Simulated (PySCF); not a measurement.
## A series of related molecules

Method used: TDA wB97X-D/def2-SVP excited states, vertical, gas phase (PySCF 2.14.0). Geometry: GFN2-xTB.

Each molecule in one low-energy conformer. The parent is C=C1C=CC(B(F)F)=C1.

Scalar relativity is left out, which matters for the atoms heavier than Zn.

How does the vertical S1–T1 gap change along this series?
- C=C1C=CC(B(F)F)=C1 (base)
- FB(F)C1=C/C(=C/n2cccc2)C=C1 (H replaced by pyrrolyl)
- C[Se]/C=C1/C=CC(B(F)F)=C1 (H replaced by SeCH3)


```csv
molecule,S1 (eV),S1 from,f(S1),T1 (eV),T1 from,S1 − T1 (eV),S0–T1 spin-orbit coupling (cm⁻¹),S1–T1 spin-orbit coupling (cm⁻¹)
C=C1C=CC(B(F)F)=C1,3.64,HOMO→LUMO,0.014,2.28,HOMO→LUMO,1.36,0.01,0.00
FB(F)C1=C/C(=C/n2cccc2)C=C1,3.60,HOMO→LUMO,0.010,2.38,HOMO→LUMO,1.22,0.40,0.05
C[Se]/C=C1/C=CC(B(F)F)=C1,3.49,HOMO−1→LUMO / HOMO→LUMO,0.013,2.20,HOMO→LUMO,1.28,0.71,0.20
```
The vertical S1–T1 gap is lowest for FB(F)C1=C/C(=C/n2cccc2)C=C1 and highest for C=C1C=CC(B(F)F)=C1.

Timing: 3 timed runs behind this (inputs of 14 to 22 atoms) needed 24 to 96 s of wall time each, on one thread of Arm Neoverse V1 or Arm Neoverse V2. The hosts were shared, so the times are rough.
